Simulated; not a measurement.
Problem. The mean radii <r> (bohr) of the occupied orbitals of an atom or ion are listed with their occupations. All-electron calculation, scalar-relativistic Kohn-Sham, exchange-only LDA, spin-polarised, spherical densities, point nucleus. Program: a radial shooting solver on a logarithmic mesh with Libxc functionals.

| orbital | occ. | <r> |
|---|---|---|
| 1s up | 1 | 0.01364 |
| 1s down | 1 | 0.01364 |
| 2s up | 1 | 0.05699 |
| 2s down | 1 | 0.05696 |
| 2p up | 3 | 0.05302 |
| 2p down | 3 | 0.05299 |
| 3s up | 1 | 0.1412 |
| 3s down | 1 | 0.1413 |
| 3p up | 3 | 0.1432 |
| 3p down | 3 | 0.1434 |
| 3d up | 3 | 0.1281 |

Name the element and its charge. Open shells, if any, are filled with parallel spins first.

Solution. Z = 92, uranium, charge +71: U71+ in [Ar] 3d3. The 1s radius gives Z: for a bare nucleus <r> = (2 gamma + 1)/(2Z) with gamma = sqrt(1 - (Z/c)^2), 0.01349 bohr for Z = 92, and screening makes it slightly larger (0.01364 here). The occupations add up to 21, and the charge is Z minus that.

The calculation behind this took 0.2 s of wall time on one thread (processor not recorded).
